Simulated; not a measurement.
The gradient vanishes at this geometry of H2O2Si2 (point group C2v).

```xyz
6

Si    -1.8870    -0.1596     0.0129
O     -0.7138     0.5595     1.0157
Si     0.5206     0.0442    -0.0036
O     -0.6234    -0.6731    -1.0062
H      1.4435    -0.9153     0.6225
H      1.2602     1.1444    -0.6413
```
Charge 0, spin multiplicity 1.

Task: Is this stationary point a minimum or a saddle point for frozen-core MP2/def2-TZVP, restricted as run? Give the evidence from the Hessian.

Result: Minimum. Modes (cm⁻¹): 260, 563, 615, 630, 712, 780, 826, 871, 942, 1034, 2328, 2333.
